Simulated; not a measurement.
C9H8O2Ru⁺, that is RuCp(CO)2(vinyl) with one electron fewer, relaxed as a doublet with UKS PBE0-D4/def2-SVP, starting from the PBE0-D4/def2-SVP geometry of the neutral singlet. Force threshold 0.03 eV/Å.

In the def2 sets Ru takes a core potential; there is no spin–orbit coupling. The relaxation made no stability test and no search for a lower SCF solution. No other spin state of charge 1 was run.

Start:

```
atom   x (Å)   y (Å)   z (Å)
 Ru1   0.257  -0.506  -0.187
  C2  -1.642   0.104   0.880
  C3  -1.850  -1.193   0.296
  C4  -1.741  -1.065  -1.109
  C5  -1.466   0.314  -1.409
  C6  -1.428   1.025  -0.181
  H7  -1.684   0.347   1.940
  H8  -2.065  -2.111   0.841
  H9  -1.857  -1.866  -1.837
 H10  -1.353   0.744  -2.403
 H11  -1.220   2.087  -0.064
 C12   1.413  -1.144  -1.487
 O13   2.107  -1.539  -2.312
 C14   1.209  -1.384   1.137
 O15   1.779  -1.922   1.975
 C16   1.531   1.102   0.077
 C17   1.936   1.638   1.232
 H18   1.840   1.611  -0.847
 H19   1.695   1.206   2.210
 H20   2.541   2.553   1.248
```

| step | energy (eV) | largest force component (eV/Å) | SCF passes |
| --- | --- | --- | --- |
| 1 | -16107.4689 | 2.667 | 33 |
| 2 | -16107.7475 | 0.923 | 34 |
| 3 | -16107.7779 | 0.432 | 36 |
| 4 | -16107.7939 | 0.193 | 29 |
| 5 | -16107.7975 | 0.109 | 31 |
| 6 | -16107.7988 | 0.063 | 31 |
| 7 | -16107.7992 | 0.026 | 26 |

Force components are those of the run's own axes.

End:

```csv
atom,x (Å),y (Å),z (Å)
Ru1,0.274,-0.537,-0.176
C2,-1.583,0.112,0.896
C3,-1.803,-1.180,0.308
C4,-1.690,-1.045,-1.102
C5,-1.406,0.331,-1.398
C6,-1.376,1.037,-0.165
H7,-1.639,0.352,1.957
H8,-2.020,-2.100,0.851
H9,-1.800,-1.845,-1.834
H10,-1.299,0.765,-2.391
H11,-1.194,2.105,-0.048
C12,1.451,-1.153,-1.579
O13,2.110,-1.507,-2.429
C14,1.205,-1.421,1.253
O15,1.712,-1.952,2.117
C16,1.383,1.127,0.040
C17,1.869,1.613,1.205
H18,1.612,1.661,-0.894
H19,1.535,1.264,2.187
H20,2.658,2.375,1.201
```

By distances, no bond broke or formed. The bond that changes most is Ru1–C12, from 1.85 to 1.93 Å (atoms count from 1).

No frequencies were taken in this run, so the end may be a saddle point.

Run time 1.8 min (4 threads of Arm Neoverse V1 on a shared host), peak host memory 1.1 GiB.
